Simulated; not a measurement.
HB, charge +1, doublet, at a GFN2-xTB geometry (a state made from the parent by changing its charge; the spin is typed, not shown lowest), atoms displaced at random by about 0.1 Å a coordinate.

Input for the program:
Input:
```yaml
crystal:
  periodic: [false, false, false]
  atoms:
    - {symbol: B, position_ang: [-0.10255950, 0.05891378, -0.32868889]}
    - {symbol: H, position_ang: [0.03171955, -0.16108136, 1.04608701]}
basis:
  gaussian:
    orbitals: STO-3G
hamiltonian:
  xc: pbe0
total_charge: 1
magnetization: {spin_polarized: true, initial_magnetization: 1}
relax: {}
```

**Question.** What does this run give for the Mulliken (on the basis functions themselves) charges in atom order, total energy at the end of the optimisation, <S^2>, number of basis functions?

**Answer.** 
The Mulliken (on the basis functions themselves) charges in atom order is B1 0.82, H2 0.18 and the total energy at the end of the optimisation comes out as -24.5976 Eh. The <S^2> comes out as 0.752 and the number of basis functions comes out as 6.
